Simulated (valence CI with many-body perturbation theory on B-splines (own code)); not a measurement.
## E1 line list for Hs⁴⁺

Calculated by relativistic CI+MBPT: four valence electrons over a frozen Dirac-Fock core [Rn] 5f14, a basis of 7 s, 7 p, 8 d, 6 f, 4 g, 1 h functions for each j, with the one-electron correlation potential Σ1, the two-electron term Σ2, the three-electron term Σ3, Breit, model QED; selected CI, second order for the rest (own B-spline code, finite nucleus).

No measured spectrum was set against this ion. As an estimate, terms of the open shell hold to 2 to 4 % of their energy, and close levels can change places; different configurations can be misplaced against each other by 1,000 to 8,000 cm⁻¹. Among the levels kept, up to 330 cm⁻¹ of a level comes from second order outside the variational space, and about a tenth of that is noise between levels of different J, which matters for small intervals.

Lines 351 to 400 of 573 in falling wavelength, among levels below 195600 cm⁻¹, chosen from the strongest by gf and those to the six lowest levels. Wavelengths and rates use the calculated energies, so an error of 2000 cm⁻¹ moves a line at 82.83 nm by 1.7 % and its rate by three times that or more. Electric multipoles are in the length gauge, E1 and E2 with the static RPA response of the core. Weak lines are less certain than strong ones. Lines between different terms over intervals too small for the method are left out, as are lines whose strength nearly cancels. Where a level lies close to another of its J and parity, the split of strength between their lines is uncertain. The highest levels of a list are the least certain.

Levels are named by their leading jj configuration (3d3/2^4 stands for four electrons in 3d with j = 3/2), which in mixed levels can hold well under half, so a name can repeat and another be missing. Letters in brackets count levels of one name in rising energy.

```csv
λ vac (nm),Upper,Lower,A (s⁻¹),S (a.u.)
82.83,(6d3/2^3 7p3/2) J=2,(6d3/2^3 7s) J=1,1.66e+09,2.33e+00
82.82,(6d3/2 6d5/2^2 7p3/2) J=4 [c],(6d3/2 6d5/2^3) J=3 [b],5.27e+08,1.33e+00
82.82,(6d3/2^2 6d5/2 7p3/2) J=5 [a],(6d3/2^2 6d5/2^2) J=4 [b],7.89e+08,2.43e+00
82.82,(6d3/2 6d5/2^2 7p3/2) J=4 [d],(6d3/2 6d5/2^3) J=3 [c],3.54e+08,8.92e-01
82.71,(6d3/2 6d5/2 7s 7p1/2) J=3 [c],(6d3/2^2 6d5/2^2) J=4 [c],4.82e+08,9.41e-01
82.62,(6d3/2 6d5/2 7s 7p1/2) J=4 [d],(6d3/2^2 6d5/2 7s) J=4 [a],2.31e+08,5.78e-01
82.60,(6d3/2 6d5/2^2 7p3/2) J=2 [e],(6d3/2^2 7s^2) J=2,4.57e+08,6.35e-01
82.56,(6d3/2^2 6d5/2 7p3/2) J=3 [b],(6d3/2^2 6d5/2 7s) J=2 [a],9.13e+08,1.78e+00
82.40,(6d3/2^2 6d5/2 7p3/2) J=2 [f],(6d3/2^2 6d5/2^2) J=2 [d],1.66e+09,2.29e+00
82.39,(6d3/2^2 6d5/2 7p3/2) J=5 [a],(6d3/2^2 6d5/2^2) J=6,1.81e+08,5.48e-01
82.31,(6d3/2^2 6d5/2 7p3/2) J=4 [b],(6d3/2^2 6d5/2^2) J=3 [b],2.48e+08,6.15e-01
82.27,(6d3/2 6d5/2 7s 7p1/2) J=2 [a],(6d3/2^3 7s) J=1,7.34e+07,1.01e-01
82.17,(6d3/2^2 6d5/2 7p3/2) J=3 [f],(6d3/2^2 6d5/2 7s) J=3 [b],4.17e+08,7.98e-01
82.15,(6d3/2 6d5/2^2 7p3/2) J=4 [e],(6d3/2 6d5/2^3) J=3 [c],9.74e+08,2.40e+00
81.99,(6d3/2^2 6d5/2 7p3/2) J=3 [c],(6d3/2^2 6d5/2 7s) J=2 [a],9.02e+08,1.72e+00
81.99,(6d3/2 6d5/2 7s 7p1/2) J=3 [a],(6d3/2^3 6d5/2) J=3,7.32e+07,1.39e-01
81.96,(6d3/2 6d5/2^2 7p3/2) J=2 [b],(6d3/2^2 6d5/2 7s) J=3 [c],3.63e+08,4.93e-01
81.93,(6d3/2 6d5/2^2 7p3/2) J=3 [c],(6d3/2 6d5/2^3) J=3 [b],4.79e+08,9.10e-01
81.93,(6d3/2 6d5/2^2 7p3/2) J=5 [a],(6d3/2 6d5/2^3) J=4 [a],2.14e+08,6.38e-01
81.89,(6d3/2^2 6d5/2 7p3/2) J=3 [b],(6d3/2^2 6d5/2 7s) J=3 [a],5.61e+08,1.06e+00
81.86,(6d3/2^2 6d5/2 7p3/2) J=3 [d],(6d3/2^2 6d5/2^2) J=3 [b],1.49e+09,2.83e+00
81.84,(6d3/2^2 6d5/2 7p3/2) J=2 [d],(6d3/2^2 6d5/2^2) J=3 [b],7.91e+08,1.07e+00
81.84,(6d3/2^3 7p3/2) J=3,(6d3/2^3 6d5/2) J=3,4.80e+08,9.09e-01
81.74,(6d3/2^2 7s 7p1/2) J=1 [b],(6d3/2^3 7s) J=1,1.27e+09,1.02e+00
81.61,(6d3/2 6d5/2^2 7p3/2) J=5 [c],(6d3/2 6d5/2^3) J=6,7.57e+08,2.23e+00
81.58,(6d5/2^3 7p1/2) J=5,(6d3/2^2 6d5/2^2) J=4 [b],2.18e+08,6.43e-01
81.56,(6d3/2 6d5/2^2 7p3/2) J=5 [c],(6d3/2 6d5/2^3) J=5,2.49e+09,7.33e+00
81.55,(6d3/2 6d5/2^2 7p3/2) J=2 [e],(6d3/2 6d5/2^3) J=3 [c],5.16e+08,6.90e-01
81.55,(6d3/2 6d5/2 7s 7p1/2) J=2 [d],(6d3/2^2 6d5/2 7s) J=2 [a],6.79e+08,9.09e-01
81.55,(6d3/2^2 6d5/2 7p3/2) J=3 [d],(6d3/2^2 6d5/2^2) J=2 [b],3.50e+08,6.55e-01
81.52,(6d3/2^2 6d5/2 7p3/2) J=4 [b],(6d3/2^2 6d5/2^2) J=4 [b],9.10e+08,2.19e+00
81.43,(6d3/2 6d5/2 7s 7p1/2) J=3 [a],(6d3/2^3 6d5/2) J=4,2.87e+08,5.36e-01
81.35,(6d3/2 6d5/2^2 7p3/2) J=1 [c],(6d3/2 6d5/2^3) J=2 [a],2.55e+09,2.03e+00
81.33,(6d3/2^2 6d5/2 7p3/2) J=3 [c],(6d3/2^2 6d5/2 7s) J=3 [a],2.55e+08,4.74e-01
81.31,(6d3/2 6d5/2^2 7p3/2) J=2 [b],(6d3/2^2 6d5/2^2) J=2 [d],7.75e+08,1.03e+00
81.28,(6d3/2^3 7p3/2) J=3,(6d3/2^3 6d5/2) J=4,1.74e+09,3.23e+00
81.23,(6d3/2 6d5/2^2 7p3/2) J=5 [c],(6d3/2^2 6d5/2 7s) J=4 [b],3.34e+08,9.73e-01
81.18,(6d3/2 6d5/2^2 7p3/2) J=3 [d],(6d3/2 6d5/2^2 7s) J=4 [a],5.84e+08,1.08e+00
81.16,(6d5/2^3 7p1/2) J=5,(6d3/2^2 6d5/2^2) J=6,4.58e+08,1.33e+00
81.14,(6d3/2^2 6d5/2 7p3/2) J=6,(6d3/2^2 6d5/2^2) J=6,8.23e+08,2.82e+00
81.09,(6d3/2^2 7s 7p3/2) J=3,(6d3/2 6d5/2^3) J=3 [a],2.81e+08,5.17e-01
81.08,(6d3/2 6d5/2^2 7p3/2) J=4 [c],(6d3/2^2 6d5/2 7s) J=3 [c],4.36e+08,1.03e+00
81.07,(6d3/2^2 6d5/2 7p3/2) J=3 [d],(6d3/2^2 6d5/2^2) J=4 [b],2.08e+09,3.82e+00
81.04,(6d3/2 6d5/2^2 7p1/2) J=0,(6d3/2^3 6d5/2) J=1,4.61e+08,1.21e-01
81.03,(6d3/2 6d5/2^2 7p3/2) J=4 [c],(6d3/2^2 6d5/2 7s) J=4 [b],3.73e+08,8.82e-01
80.98,(6d3/2^2 6d5/2 7p3/2) J=2 [a],(6d3/2^2 6d5/2^2) J=3 [a],1.52e+09,1.99e+00
80.91,(6d3/2 6d5/2^2 7p3/2) J=2 [a],(6d3/2 6d5/2^3) J=1,1.09e+09,1.42e+00
80.90,(6d3/2 6d5/2^2 7p3/2) J=4 [b],(6d3/2 6d5/2^3) J=4 [a],1.92e+09,4.53e+00
80.88,(6d3/2 6d5/2 7s 7p1/2) J=3 [b],(6d3/2^2 6d5/2^2) J=3 [a],3.78e+08,6.91e-01
80.73,(6d3/2^3 7p3/2) J=2,(6d3/2^3 6d5/2) J=3,1.72e+09,2.24e+00
```

The calculation behind this took 12 min of wall time on one thread of Arm Neoverse N1. The host was shared with other jobs.
